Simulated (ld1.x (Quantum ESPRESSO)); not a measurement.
## Plane-wave convergence, TM potential for Pb (Z = 82)

```
Element                 : lead
Generator               : ld1.x (Quantum ESPRESSO) 7.5
Type                    : norm-conserving Troullier–Martins (Kleinman–Bylander form)
Functional              : PBEsol
Relativity              : scalar-relativistic
Frozen core             : [Xe] 4f14
Valence charge          : 14
Reference configuration : 5d10 6s2 6p2
Partial waves           : 6p (bound): rc 2.40 bohr; 5d (bound): rc 1.65 bohr; 6s (bound): rc 1.70 bohr
Local potential         : the s channel
Core correction         : Bessel-smoothed model core, default radius (core density twice the valence density)
```

The pseudo-atom Hamiltonian at the reference potential is diagonalised in spherical Bessel functions j_l(qr) that vanish at 20 bohr, with q² up to the cutoff. All-electron valence levels (Ry): 6p -0.2584, 5d -1.5553, 6s -0.8890.

Q: How do the lowest levels (Ry) of each channel move with the cutoff, and are there ghosts?

A:

| cutoff (Ry) | p #1 | d #1 | s #1 | f #1 | Σ f·Δε (mRy) |
| --- | --- | --- | --- | --- | --- |
| 8 | -0.2531 | -0.0681 | -0.8468 | 0.1039 | 14966.9 |
| 18 | -0.2581 | -0.7863 | -0.8675 | 0.1039 | 7733.8 |
| 30 | -0.2584 | -1.3944 | -0.8844 | 0.1039 | 1618.7 |
| 50 | -0.2584 | -1.5538 | -0.8878 | 0.1039 | 17.8 |
| 70 | -0.2584 | -1.5552 | -0.8884 | 0.1039 | 2.9 |
| 110 | -0.2584 | -1.5553 | -0.8889 | 0.1039 | 0.3 |
| 400 | -0.2584 | -1.5553 | -0.8890 | 0.1039 | 0.0 |

Result: no extra level below or beside the all-electron valence levels (p, d, s, f tested); 10 mRy is reached at 55 Ry and 1 mRy at 90 Ry.

Cost: the run behind this took 1.5 s on one thread (processor not recorded).
